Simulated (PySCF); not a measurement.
The aim was a calculation of C2H3N, charge -1, doublet, at a GFN2-xTB geometry (a state made from the parent by changing its charge; the spin is typed, not shown lowest) (in this run its highest filled SCF level lies above zero, so its values depend strongly on the basis, on diffuse functions most of all) with MP2/3-21G in PySCF.

Here is a job for PySCF.
```python
from pyscf import gto, scf, mp

mol = gto.Mole()
mol.atom = '''
C 
C  1 1.554438
N  2 1.228414 1 128.642980
H  1 1.098891 2 109.406832 3 121.308031
H  1 1.098891 4 107.383376 2 -118.648733
H  1 1.111886 5 107.329539 4 115.128484
'''
mol.basis = '3-21g'
mol.charge = -1
mol.spin = 2
mol.verbose = 4
mol.build()

mf = scf.UHF(mol)
mf.kernel()

pt = mp.MP2(mf)
pt.kernel()
print('E(MP2) = %.10f' % pt.e_tot)
mf.analyze()
```

What the program printed (banner, timings and long lists left out):

```
Traceback (most recent call last):
  File "input.py", line 16, in <module>
  File "site-packages/pyscf/gto/mole.py", line 2604, in build
  File "site-packages/pyscf/gto/mole.py", line 2392, in nelec
RuntimeError: Electron number 23 and spin 2 are not consistent
Note mol.spin = 2S = Nalpha - Nbeta, not 2S+1
```

**Question.** Why isn't this the intended calculation, and what should change?

**Answer.** spin was given the multiplicity 2S+1, but PySCF reads 2S. The program stops before any SCF cycle: `RuntimeError: Electron number 23 and spin 2 are not consistent`. Mend: spin=1.
```diff
 mol.charge = -1
-mol.spin = 2
+mol.spin = 1
 mol.build()
```
The mended run converges to -131.34344 Eh.
